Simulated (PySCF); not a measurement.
# Radial density of Rf(99+) (rutherfordium, charge +99)

UHF, [He] 2s2 2p1, 2P determinant. Calculation: PySCF 2.14, in an even-tempered Gaussian basis (17 s from 97 bohr⁻², ratio 2.2; 10 p from 130 bohr⁻², ratio 2.2; 5 d from 460 bohr⁻², ratio 2.4; 5 f from 690 bohr⁻², ratio 2.4; 4 g from 1000 bohr⁻², ratio 2.4); no relativity, point nucleus.

| r (bohr) | 4πr²ρ (e/bohr) | 4πr²(ρα − ρβ) |
| --- | --- | --- |
| 0.000237 | 0.5355 | 0.0000 |
| 0.000399 | 1.465 | 0.0000 |
| 0.000671 | 3.917 | 0.0001 |
| 0.00113 | 10.07 | 0.0006 |
| 0.00190 | 24.27 | 0.0049 |
| 0.00319 | 52.39 | 0.0349 |
| 0.00537 | 93.84 | 0.2230 |
| 0.00903 | 122.6 | 1.2248 |
| 0.0152 | 95.64 | 5.2033 |
| 0.0256 | 48.67 | 14.4211 |
| 0.0430 | 56.78 | 19.5289 |
| 0.0723 | 32.85 | 7.9169 |
| 0.122 | 2.159 | 0.4201 |
| 0.205 | 0.005354 | 0.0008 |

A non-relativistic calculation at this Z misses sizeable relativistic shifts. Spin-orbit coupling, absent here, splits the open shell strongly.
